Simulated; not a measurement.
Question: Coulomb parameter of the 5f shell of the curium ion Cm2+ in the model configuration [Rn] 5f6 7p2, as a second difference U = [E(n + 0.5) + E(n - 0.5) - 2 E(n)] / (0.5)^2 with all orbitals relaxed. "Bare": the charge of the atom changes with n. "Screened": the 7p shell takes up the change at fixed total charge, which measures U(5f,5f) + U(7p,7p) - 2 U(5f,7p). Method: scalar-relativistic Kohn-Sham, SCAN, spin-unpolarised, spherical densities, finite nucleus; meta-GGA in the generalised Kohn-Sham scheme; Fermi nuclear charge, rms radius 5.8153 fm; computed with a radial shooting solver on a logarithmic mesh with Libxc functionals. Estimate both.

Answer: U(bare) = 14.302 eV, U(screened by 7p) = 5.927 eV, against the Slater integral F0(5f,5f) = 21.396 eV with frozen orbitals.

Timing: 5 timed runs behind this took 0.12 to 0.16 s of wall time each (median 0.13 s), on one thread (processor not recorded).
